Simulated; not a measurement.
Reactions of C$_{2}$H$_{7}$GaO$_{3}$, SMILES `C[O][Ga]([OH])[O]C`.

Isolated molecules relaxed with PBE0-D4/def2-TZVP; ΔE leaves out vibrations. CBS: MP2 limit from def2 TZ/QZ plus the TZ coupled-cluster correction, frozen cores. This one scheme is used for every species, atoms too. Functionals use def2-TZVPP. Open shells (•) are unrestricted, without spin–orbit coupling. Spin–orbit coupling would lower the free atoms: a little for C, O; clearly for Ga. For Br, Ga, Ge, Se outer-core shells are correlated without core-valence functions, so the limit isn't a true one: a few kJ/mol of doubt a bond, and 10 to 20 or more in all where bonds break to atoms. Scalar relativity is left out up to krypton. Each species was taken in one conformer, which may not be the lowest.

| reaction | CCSD(T)/CBS(def2) (kJ/mol) |
| --- | --- |
| `C[O][Ga]([OH])[O]C` + `COB(S)S` → `C[O][Ga]([OH])[SH]` + `COB(S)OC` | -103 |
| `C[O][Ga]([OH])[O]C` + `BrB1C[SiH2]1` → `C[O][Ga]([OH])[Br]` + `COB1C[SiH2]1` | ? |
| `C[O][Ga]([OH])[O]C` → 2 C• + Ga• + 7 H• + 3 O• | 4858 |
| `C[O][Ga]([OH])[O]C` + HCl → `C[O][Ga]([OH])[Cl]` + CH₃OH | -64 |
| `C[O][Ga]([OH])[O]C` + `B[SeH]` → `B[Se]C` + `C[O][Ga]([OH])[OH]` | -64 |
| `C[O][Ga]([OH])[O]C` + H₂S → `C[O][Ga]([OH])[SH]` + CH₃OH | -41 |
| `C[O][Ga]([OH])[O]C` + HBr → `C[O][Ga]([OH])[Br]` + CH₃OH | -77 |
| `C[O][Ga]([OH])[O]C` + `CC(F)C=N` → `C[O][GaH][O]C` + `CC(F)C(=N)O` | ? |
| `C[O][Ga]([OH])[O]C` + `C[O][Ge]([O]C)([O]C)[O]C` → `C[O][Ga]([O]C)[O]C` + `C[O][Ge]([OH])([O]C)[O]C` | ? |
| `C[O][Ga]([OH])[O]C` + `C[O][GeH]` → `C[O][GaH][OH]` + `C[O][Ge][O]C` | -65 |

**Question.** Fill in the missing values. (An estimate is asked.)

**Answer.** Computed: `C[O][Ga]([OH])[O]C` + `BrB1C[SiH2]1` → `C[O][Ga]([OH])[Br]` + `COB1C[SiH2]1`: -127.3 kJ/mol; `C[O][Ga]([OH])[O]C` + `CC(F)C=N` → `C[O][GaH][O]C` + `CC(F)C(=N)O`: +68.5 kJ/mol; `C[O][Ga]([OH])[O]C` + `C[O][Ge]([O]C)([O]C)[O]C` → `C[O][Ga]([O]C)[O]C` + `C[O][Ge]([OH])([O]C)[O]C`: +7.0 kJ/mol.

Largest T1 diagnostic: 0.016, for `C[O][GeH]`.

Wall times of runs on species here (2 to 21 atoms): PBE0-D4/def2-TZVPP single point (24 runs), 0.2 to 11 s each on 2 to 5 threads, plus one NVIDIA H100 GPU for 5 of the runs; PBE0-D4/def2-TZVP vibrational analysis (13 runs), 1.5 s to 9.2 min each on 2 to 4 threads, plus one NVIDIA H100 GPU for 3 of the runs. They ran on various AMD EPYC, Arm Neoverse and Intel Xeon processors (where recorded). Some hosts and some GPUs were shared with other jobs. The program was a development build.
